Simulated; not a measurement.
System: H3SO4, charge 1, singlet. H3SO4+ (SMILES [OH2+]S(O)(=O)=O).
B3LYP-D3(BJ)/def2-TZVP minimum from the program:
```xyz
8

O     -0.3642     1.6000     0.2841
S     -0.0365    -0.3172    -0.0400
O     -0.7492    -0.5029    -1.2328
O     -0.3172    -0.7899     1.2551
O      1.4558    -0.1327    -0.3443
H     -0.6404     2.0959    -0.5109
H      2.0304    -0.1675     0.4495
H     -1.0068     1.7500     1.0041
```
Charge +1, spin multiplicity 1.

Total energies in cc-pV(D+d)Z, 32 correlated electrons, 9 frozen orbitals. Open shells are spin-unrestricted; no spin-orbit coupling. Correlated methods leave the cores frozen. No relativity.

```
method    program  energy (Eh)  minus CCSDT(Q) (mEh)
--------  -------  -----------  --------------------
HF        unnamed   -698.36285                949.23
MP2       unnamed   -699.27496                 37.12
CCSD      unnamed   -699.27940                 32.68
CCSD(T)   unnamed   -699.30801                  4.07
CCSDT(Q)  unnamed   -699.31208                  0.00
```

Rough core times of the program's runs on a shared machine: CCSD(T) under 20 s, CCSDT(Q) 3 h.
